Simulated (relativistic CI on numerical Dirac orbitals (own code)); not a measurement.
Rn³¹⁺: q coefficients and field-shift factors

Calculated at this level of theory: Dirac-Coulomb-Breit CI, separate exchange-only KLI orbitals for each configuration, derivatives by finite differences, unscaled Slater integrals, QED left out (own radial code, finite nucleus).

Configuration list (outside the closed core [Ar] 3d10 4p6 4d10): 4s²4f⁹, 4s4f¹⁰, 4f¹¹. Levels of other configurations are missing.

With x = (α/α₀)² − 1 an excitation energy changes as ω = ω₀ + qx; K = 2q/ω₀ is the relative enhancement. Terms are leading LS components, so labels can repeat. The field-shift factor is F = δν/δ⟨r²⟩ for the transition from the lowest level.

Lowest level 4s²4f⁹ ⁶H°15/2.

```
         Level  ω₀ (cm⁻¹)  q (cm⁻¹)       K  F (GHz/fm²)
 4s²4f⁹ ⁴F°9/2    29448.0     -3396  -0.231         0.23
4s²4f⁹ ⁴G°11/2    33173.3      6702   0.404        0.938
4s²4f⁹ ⁶H°13/2    46595.2     56110    2.41         4.29
 4s²4f⁹ ⁴D°3/2    53228.2     -4918  -0.185        0.506
4s²4f⁹ ⁶F°11/2    63972.0     59590    1.86         4.78
4s²4f⁹ ⁶H°15/2    68680.6     33870   0.986         3.27
 4s²4f⁹ ⁶H°9/2    70464.4     60600    1.72         4.93
 4s²4f⁹ ⁶F°7/2    70796.4     45680    1.29         3.99
 4s²4f⁹ ⁶H°7/2    73983.9     45090    1.22            4
 4s²4f⁹ ⁴G°5/2    74905.8     22390   0.598         2.58
 4s²4f⁹ ⁴D°1/2    86856.0     55970    1.29          4.9
 4s²4f⁹ ⁶F°5/2    87043.3     62170    1.43         5.29
4s²4f⁹ ⁴K°17/2    88988.3     40870   0.919          4.1
4s²4f⁹ ⁴M°21/2    91278.9     43300   0.949         4.35
4s²4f⁹ ⁴L°19/2    94189.4     42250   0.897          4.3
4s²4f⁹ ⁴H°13/2   105526.0     52300   0.991         5.05
 4s²4f⁹ ⁴P°5/2   105908.5     55980    1.06         5.22
4s²4f⁹ ⁶H°11/2   111646.4     65330    1.17         5.93
 4s²4f⁹ ⁶H°9/2   112037.8     64990    1.16         5.91
4s²4f⁹ ⁴G°11/2   114370.0     74880    1.31         6.59
 4s²4f⁹ ⁴P°3/2   115791.6     65590    1.13         5.99
 4s²4f⁹ ⁴D°7/2   116992.0     67410    1.15         6.12
4s²4f⁹ ²K°15/2   121891.2     51070   0.838         5.27
```

At this charge energies of transitions that change n are usually good to better than 1 %, and those within a shell (Δn = 0) to a few per cent. Terms inside the open d or f shell come out 10 to 20 % too wide with unscaled integrals.
